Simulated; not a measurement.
Abridged output of a molecular run:

```
Functional definition: HF
1413 factors; integrals over basis functions are off by at most 1.5e-3 eV
mean field evaluation 1: about -11013.9893 eV, gradient 5.2e1 eV
mean field evaluation 2: about -11014.1588 eV, gradient 5.2e1 eV
mean field evaluation 4: about -11019.4596 eV, gradient 4.0e0 eV
mean field evaluation 8: about -11019.5129 eV, gradient 2.7e-1 eV
mean field -11019.51304951 eV, -404.9596352753 hartree, gradient 1.4e-6 eV, S^2 0.000000; 0 other end points of the search recorded, 0 dependent functions left out
7 core orbitals not correlated: weight in the atoms' cores, before any rotation towards them, 1.000 or more for the frozen orbitals, at most 0.000 for the correlated occupied ones
reference -11019.51304951 eV, -404.9596352753 hartree; 22, 22 occupied and 114, 114 virtual orbitals, 1413 factors
second order -30.46109579 eV of doubles, -0.00000000 eV of singles
cycle   1  -31.16064196 eV  change   -7.0e-1 eV  update   1.1e-1
cycle   2  -31.84953923 eV  change   -6.9e-1 eV  update   3.0e-2
cycle   3  -32.01659812 eV  change   -1.7e-1 eV  update   1.5e-2
cycle   4  -32.00823713 eV  change    8.4e-3 eV  update   3.1e-3
cycle   5  -32.00772935 eV  change    5.1e-4 eV  update   1.1e-3
cycle   6  -32.00809566 eV  change   -3.7e-4 eV  update   3.2e-4
cycle   7  -32.00783399 eV  change    2.6e-4 eV  update   1.0e-4
cycle   8  -32.00776322 eV  change    7.1e-5 eV  update   3.2e-5
cycle   9  -32.00776273 eV  change    4.8e-7 eV  update   1.1e-5
perturbative correction -0.73972156 eV, -0.0271842660 hartree
Total energy: -11052.26053381 eV, -406.1630831261 hartree
```

Its atoms:

```xyz
16

C    -1.714   -0.130   -0.589
O    -0.640    0.755   -0.434
C    -0.745    1.516    0.737
B     1.612   -0.871   -0.138
O     2.395    0.197    0.202
O     1.496   -1.259   -1.444
O     1.012   -1.612    0.846
H    -1.799   -0.810    0.271
H    -2.665    0.408   -0.699
H    -1.527   -0.716   -1.489
H     0.120    2.180    0.774
H    -0.746    0.875    1.630
H    -1.661    2.123    0.742
H     2.415    0.336    1.150
H     1.925   -0.640   -2.038
H     0.521   -2.352    0.482
```

**Question.** Which basis set was used?
A. cc-pV(Q+d)Z
B. cc-pV(T+d)Z
C. def2-SVPD
D. def2-SVP

**Answer.** D. It gives 143 functions.

**Question.** Write the keys of the input that set method, charge and spin (a neutral closed shell needs none for the last two).

**Answer.** 
```yaml
correlation: {method: ccsd_t}
```

Wall time of a run on this molecule (16 atoms): CCSD(T)/def2-SVP single point, 11 s. It ran on 4 threads of Intel Xeon 6975P-C. The host was shared, so the time is rough. The program was a development build.
